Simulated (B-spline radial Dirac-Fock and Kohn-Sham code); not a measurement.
**Photoemission from Fl at 6000 eV, detector at θ = 30°, φ = 0°**

System: neutral flerovium, 1s2 2s2 2p6 3s2 3p6 3d10 4s2 4p6 4d10 4f14 5s2 5p6 5d10 5f14 6s2 6p6 6d10 7s2 7p2 (predicted ground configuration). The computed values come from a radial finite-basis atomic code: Dirac-Hartree-Slater photoionisation with a Latter tail; cross sections with all multipoles, angular parameters from the dipole term and its interference with E2. Thresholds are orbital energies of the model. For linearly polarised light dσ/dΩ = σ/(4π) [1 + β P₂(cos θ) + (δ + γ cos²θ) sin θ cos φ], with θ from the polarisation vector and φ the angle between the beam and the projection of the electron momentum on the plane normal to the polarisation. The dipole factor is 1 + βP₂ and the non-dipole term is the rest of the bracket. Open shells are filled statistically over j.

| subshell | threshold (eV) | σ (kb) | β | γ | δ | dipole factor | non-dipole term | dσ/dΩ (kb/sr) |
| --- | --- | --- | --- | --- | --- | --- | --- | --- |
| 4s | 3243.5 | 4.37 | 0.87 | 1.40 | 0.006 | 1.541 | +0.530 | 0.720 |
| 4p1/2 | 3002.8 | 4.34 | 1.31 | 1.21 | -0.053 | 1.816 | +0.426 | 0.775 |
| 4p3/2 | 2155.1 | 18.9 | 1.27 | 0.16 | -0.009 | 1.794 | +0.055 | 2.78 |
| 4d3/2 | 1771.3 | 22.9 | 1.17 | -0.07 | 0.043 | 1.731 | -0.004 | 3.15 |
| 4d5/2 | 1636.6 | 30.6 | 1.38 | 0.04 | 0.034 | 1.861 | +0.033 | 4.61 |
| 4f5/2 | 1132.6 | 15.3 | 1.10 | 0.69 | 0.174 | 1.686 | +0.347 | 2.48 |
| 4f7/2 | 1092.4 | 18.4 | 1.06 | 0.75 | 0.175 | 1.665 | +0.371 | 2.98 |
| 5s | 865.0 | 1.56 | 1.04 | 1.09 | -0.007 | 1.648 | +0.406 | 0.255 |
| 5p1/2 | 754.6 | 1.61 | 1.57 | 0.61 | -0.059 | 1.980 | +0.201 | 0.280 |
| 5p3/2 | 507.4 | 5.62 | 1.42 | 0.05 | -0.010 | 1.886 | +0.014 | 0.849 |
| 5d3/2 | 343.6 | 5.68 | 1.31 | 0.03 | 0.050 | 1.819 | +0.036 | 0.839 |
| 5d5/2 | 308.8 | 7.45 | 1.45 | 0.17 | 0.036 | 1.904 | +0.083 | 1.18 |
| 5f5/2 | 113.3 | 2.95 | 1.13 | 0.78 | 0.163 | 1.704 | +0.375 | 0.488 |
| 5f7/2 | 105.6 | 3.51 | 1.08 | 0.84 | 0.165 | 1.674 | +0.398 | 0.578 |
| 6s | 169.7 | 0.420 | 1.08 | 1.00 | -0.009 | 1.674 | +0.371 | 0.0684 |
| 6p1/2 | 128.1 | 0.403 | 1.61 | 0.50 | -0.054 | 2.009 | +0.159 | 0.0695 |
| 6p3/2 | 73.19 | 1.18 | 1.45 | 0.03 | -0.009 | 1.905 | +0.008 | 0.179 |
| 6d3/2 | 24.21 | 0.797 | 1.34 | 0.05 | 0.051 | 1.836 | +0.045 | 0.119 |
| 6d5/2 | 19.46 | 0.975 | 1.46 | 0.20 | 0.036 | 1.911 | +0.094 | 0.155 |
| 7s | 18.07 | 0.0636 | 1.09 | 0.98 | -0.010 | 1.679 | +0.364 | 0.0103 |
| 7p1/2 | 8.88 | 0.0143 | 1.62 | 0.48 | -0.054 | 2.014 | +0.152 | 0.00246 |
| 7p3/2 | 4.32 | 0.0224 | 1.45 | 0.03 | -0.009 | 1.908 | +0.007 | 0.00341 |
